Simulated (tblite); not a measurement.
Species: C3H11NOSi2.
SMILES with atom numbers: `[OH:1][Si@@H:2]1[CH2:3][SiH2:4][CH2:5][CH2:6][NH:7]1` (hydrogens: H8 on O1; H9 on Si2; H10, H11 on C3; H12, H13 on Si4; H14, H15 on C5; H16, H17 on C6; H18 on N7)

Structure used (GFN2-xTB), in Å, numbered top down from 1:
```xyz
18
C3H11NOSi2 angstrom
O      1.0455   -2.4065    1.5542
Si     0.9897   -1.1391    0.5289
C      0.8191    0.5616    1.3537
Si     0.2100    1.8161    0.0768
C     -1.2448    0.9719   -0.8094
C     -0.8428   -0.3570   -1.4455
N     -0.4163   -1.3234   -0.4507
H      0.3265   -2.5666    2.1586
H      2.2876   -1.2952   -0.1300
H      0.1074    0.5086    2.1773
H      1.7661    0.8735    1.7876
H      1.2646    2.1175   -0.9018
H     -0.2488    3.0673    0.6981
H     -1.6524    1.6130   -1.5913
H     -2.0530    0.7823   -0.1022
H     -0.0528   -0.1734   -2.1892
H     -1.7024   -0.7761   -1.9805
H     -0.6120   -2.2682   -0.7463
```

Computed values, GFN2-xTB/tblite, gas phase, harmonic and unscaled. This tight-binding method is rough: wavenumbers can miss measured ones by several per cent, in bad cases by 10 to 20. Modes of hydrogen on silicon can be 10 to 20 % off. One conformer, not necessarily the lowest.

Harmonic wavenumbers (cm⁻¹): 84.8, 117.4, 184.6, 218.0, 237.4, 250.3, 263.7, 281.1, 418.6, 461.9, 520.5, 565.9, 619.5, 649.5, 667.6, 676.6, 713.1, 734.6, 767.6, 785.1, 811.9, 827.0, 835.9, 893.0, 977.3, 997.0, 1016.8, 1120.8, 1135.3, 1188.2, 1206.2, 1298.9, 1318.1, 1374.9, 1459.4, 1472.7, 1504.4, 2196.1, 2207.1, 2245.9, 2844.6, 2921.4, 2977.1, 2981.1, 2990.8, 3010.8, 3442.9, 3679.6.

A = 2837, B = 1404, C = 1026 MHz; mass 133.038 u (most abundant isotopes); point group C1, symmetry number 1.

Zero-point energy?

½Σν̃ = 30076 cm⁻¹ = 359.79 kJ/mol.

Give the ideal-gas entropy at 400 K and 1 bar in the rigid-rotor, harmonic-oscillator model (classical rotation).

Translation 175.96, rotation 123.97, vibration 146.95: S = 446.9 J/(mol K).

And Cp and H(400 K) − H(0)?

Cp = 206.42 J/(mol K), of which vibrations give 173.16 (their classical limit is 48 R = 399.1); H(400 K) − H(0) = 46.83 kJ/mol without the zero-point energy, 33.53 from vibrations.

Which modes carry the vibrational entropy at 400 K?

84.8 cm⁻¹: 18.22; 117.4 cm⁻¹: 15.54; 184.6 cm⁻¹: 11.87; 218.0 cm⁻¹: 10.55; 237.4 cm⁻¹: 9.88; 250.3 cm⁻¹: 9.46 J/(mol K); the other 42 give 71.43 together.

Blend soft modes into free rotors: weight 1/[1 + (100 cm⁻¹/ν̃)⁴] for the oscillator and the rest for a rotor with moment μB/(μ + B), μ = h/(8π²ν), B = 10⁻⁴⁴ kg m². What vibrational entropy results?

142.92 J/(mol K) in place of 146.95, which changes −T·S at 400 K by +1.61 kJ/mol.

How do the functions run with temperature in this model?

```csv
T (K),S (J/(mol K)),Cp (J/(mol K)),H − H(0) (kJ/mol),G − H(0) (kJ/mol),ln q(vib)
150,306.7,93.1,8.77,-37.24,1.71
250,365.6,141.7,20.50,-70.89,3.91
298.15,392.5,164.4,27.87,-89.14,5.06
600,542.6,265.4,94.46,-231.12,12.63
900,661.4,319.5,182.90,-412.38,19.79
```

q(vib) and H(0) count from the zero-point level.

Hindered rotation and anharmonicity are outside this model. Other conformers, if any are populated, would add a mixing term that is left out. The structure is chiral; the term R ln 2 for an equal mix with its mirror image is left out.

Cost: the GFN2-xTB harmonic vibrations run behind this (18 atoms in its input) took 0.75 s on one thread of Arm Neoverse V1, with a peak memory of 0.18 GiB. The host was shared with other jobs.
